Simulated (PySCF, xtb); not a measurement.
Ga(H)(F)2(NH3) (F2GaH4N), SMILES N.[F][GaH][F] (of its parts, which are bonded in the computed structure), neutral, multiplicity 1.

GFN2-xTB in xtb at its own geometry gives an orbital gap of 7.29 eV and a dipole moment of 6.37 D.

Geometry optimised at ωB97X-D3(BJ)/def2-SVP.

Question: What does PBE/def2-TZVP run with PySCF give? (Estimate from the structure and the level; the computed values follow.)

Answer: gap 6.27 eV (levels -7.35 and -1.08 eV), dipole 5.76 D.
